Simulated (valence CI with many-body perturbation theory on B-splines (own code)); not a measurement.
Results of a calculation; reference values are marked as such.
A CI+MBPT run for Ra LXXXIII

Method: valence CI with perturbative core correlation (CI+MBPT): four valence electrons over a frozen Dirac-Fock core [He], a basis of 11 s, 11 p, 10 d, 8 f, 5 g, 2 h functions for each j, with the one-electron correlation potential Σ1 (screened to all orders), the two-electron term Σ2, the three-electron term Σ3, Breit, model QED; selected single and double excitations, second order for the rest, scaled by the run's own slope (own B-spline code, finite nucleus).

Command, and the settings that its task file holds:

```sh
python run_cv.py task.json out
```

```
atom Ra  Z=88  mass_number=226  rms_radius_fm=5.7211
core [He]
valence 2s2 2p2
avg = 1
basis = M
breit = 1
cap = 32000
capref = 2000
cscale = 1
de = 0.0
dress = 0
eps = 2e-08
extrap = 1
h = 0.27
hh = 1
l2 = 3
lcore = 6
maxit = 60
n2 = 5
natural = 1
nlev = 150
nno = [5, 5, 5, 4, 2, 1]
nroot = 36
nsp = [6, 6, 5, 4, 3, 1]
pt2 = 1
qed = 1
rpa = 1
s1 = 1
s2 = 1
s3 = 1
screen = 1
tol = 2e-05
whole = 1
```

It took 90 s on 1 thread of Arm Neoverse V2 (shared host).

Log. The first blocks belong to the next ion, which gives the ionisation energy. Fields: 2J, parity (1 odd), roots, reference size, generating configurations, candidates as configurations/state functions, variational space P, stored matrix elements, Davidson steps; e2 is the range of second-order energies in hartree. The first line gives the box (bohr), its intervals, the orbitals and the steps of their self-consistent field. Window is the range of levels sought, series limit the energy at which the first omitted orbital would enter, core excitation an estimate of the first excitation out of the core, left out the lowest levels not solved, and shifts from estimates the range by which levels moved from their first estimate, all in cm⁻¹.

```
rmax 1.8 intervals 55 orbitals 83 references ['2s2 2p2', '2s 2p3', '2p4'] scf 2 t 0.4
2J=1 par=1 roots 2 ref 40 generators 2 cand 3202/4609 P 1823/2814 nnz 1.6e+06 it 5
2J=1 par=1 roots 2 ref 40 generators 2 cand 1411/1835 P 2089/3214 nnz 2.1e+06 it 4
   second order: generators 2 cand 1145/1435 e2 -0.00000 -0.00000
reference levels 1202, estimated 787, window 178342320 1/cm; series limit 207967402, core excitation 699525758
2J=0 par=0 roots 16 ref 54 generators 15 cand 24060/39756 P 4355/6400 nnz 2.4e+06 it 5
2J=0 par=0 roots 16 ref 54 generators 20 cand 24444/40537 P 16107/26034 nnz 2.7e+07 it 7
   second order: generators 24 cand 16415/27394 e2 -0.00004 -0.00000
2J=2 par=0 roots 27 ref 124 generators 19 cand 36339/131182 P 2526/7227 nnz 4.4e+06 it 5
2J=2 par=0 roots 27 ref 124 generators 26 cand 40894/155000 P 9464/31999 nnz 4.8e+07 it 8
   second order: generators 30 cand 33956/130228 e2 -0.00246 -0.00060
2J=4 par=0 roots 29 ref 147 generators 20 cand 40633/202689 P 2351/7253 nnz 4.8e+06 it 4
2J=4 par=0 roots 29 ref 147 generators 27 cand 45493/252753 P 8134/31997 nnz 5.2e+07 it 8
   second order: generators 31 cand 39710/228009 e2 -0.00456 -0.00133
2J=4 par=1 roots 29 ref 152 generators 21 cand 40639/202484 P 2277/7265 nnz 4.9e+06 it 5
2J=4 par=1 roots 29 ref 152 generators 27 cand 45502/252542 P 7927/32000 nnz 5.2e+07 it 7
   second order: generators 33 cand 42260/237121 e2 -0.00488 -0.00117
2J=2 par=1 roots 29 ref 132 generators 22 cand 36430/131343 P 2643/7237 nnz 4.4e+06 it 6
2J=2 par=1 roots 29 ref 132 generators 27 cand 40953/155167 P 9832/31999 nnz 4.8e+07 it 8
   second order: generators 33 cand 33764/130405 e2 -0.00285 -0.00062
2J=6 par=1 roots 16 ref 125 generators 14 cand 36926/208802 P 2426/7223 nnz 4.6e+06 it 5
2J=6 par=1 roots 16 ref 125 generators 18 cand 40395/258204 P 7903/31998 nnz 5.3e+07 it 7
   second order: generators 24 cand 38857/258781 e2 -0.00299 -0.00124
2J=0 par=1 roots 12 ref 51 generators 11 cand 20331/31943 P 4260/6398 nnz 2.4e+06 it 5
2J=0 par=1 roots 12 ref 51 generators 14 cand 20681/32630 P 13989/22346 nnz 2.2e+07 it 7
   second order: generators 18 cand 14406/23235 e2 -0.00002 -0.00000
2J=6 par=0 roots 16 ref 118 generators 11 cand 36836/208806 P 2364/7207 nnz 4.6e+06 it 6
2J=6 par=0 roots 16 ref 118 generators 17 cand 40416/258166 P 7470/31999 nnz 5.5e+07 it 8
   second order: generators 19 cand 35310/233374 e2 -0.00295 -0.00135
2J=8 par=1 roots 5 ref 83 generators 5 cand 18989/109720 P 2314/7161 nnz 4.2e+06 it 5
2J=8 par=1 roots 5 ref 83 generators 7 cand 19872/128033 P 7356/31994 nnz 7e+07 it 7
   second order: generators 9 cand 14830/103200 e2 -0.00024 -0.00017
2J=8 par=0 roots 6 ref 77 generators 5 cand 18236/109315 P 2298/6958 nnz 4.3e+06 it 4
2J=8 par=0 roots 6 ref 77 generators 7 cand 22061/146795 P 7143/31999 nnz 7e+07 it 5
   second order: generators 9 cand 24488/181249 e2 -0.00041 -0.00019
2J=10 par=0 roots 2 ref 42 generators 2 cand 9132/49101 P 2075/6395 nnz 4.6e+06 it 5
2J=10 par=0 roots 2 ref 42 generators 2 cand 8018/45337 P 4920/20568 nnz 4.8e+07 it 5
   second order: generators 3 cand 8869/60918 e2 -0.00006 -0.00004
2J=10 par=1 roots 1 ref 45 generators 1 cand 4842/26793 P 1599/6400 nnz 5.5e+06 it 5
2J=10 par=1 roots 1 ref 45 generators 2 cand 8211/53781 P 2132/9886 nnz 1.7e+07 it 4
   second order: generators 2 cand 7678/50295 e2 -0.00003 -0.00003
left out: unestimated 185854007, estimated 188345713, shifts from estimates -61 to 128
operators 0.2
```

The Davidson iterations converged.

No measured spectrum was set against this ion. As an estimate, large intervals hold to a few tenths of a per cent, small ones and those within an open d or f shell to about a per cent. Among the levels kept, up to 1100 cm⁻¹ of a level comes from second order outside the variational space, and about a tenth of that is noise between levels of different J, which matters for small intervals.

| Quantity | Value |
| --- | --- |
| Valence energy | -4216.288 hartree |
| Ionisation energy | 27832 eV (NIST: 27830 ± 170 eV (theoretical)) |
| Reference configurations for the orbitals | 2s2 2p2, 2s 2p3, 2p4 |
| Radial orbitals | 83 |
| Box radius | 1.799 bohr |
| Largest variational space | 32000 |
| Lowest levels | (2s^2 2p1/2^2) J=0 0.00, (2s^2 2p1/2 2p3/2) J=1 235.77, (2s^2 2p1/2 2p3/2) J=2 237.04, (2s 2p1/2^2 2p3/2) J=2 265.72, (2s 2p1/2^2 2p3/2) J=1 273.95, (2s^2 2p3/2^2) J=2 475.86, (2s^2 2p3/2^2) J=0 481.86, (2s 2p1/2 2p3/2^2) J=2 [a] 499.04, (2s 2p1/2 2p3/2^2) J=3 502.47, (2s 2p1/2 2p3/2^2) J=0 509.01, (2s 2p1/2 2p3/2^2) J=1 [a] 511.10, (2s 2p1/2 2p3/2^2) J=2 [b] 511.55, (2s 2p1/2 2p3/2^2) J=1 [b] 512.02, (2p1/2^2 2p3/2^2) J=2 543.20 Ry |

Levels are named by their leading jj configuration (3d3/2^4 stands for four electrons in 3d with j = 3/2), which in mixed levels can hold well under half, so a name can repeat and another be missing. Letters in brackets count levels of one name in rising energy.
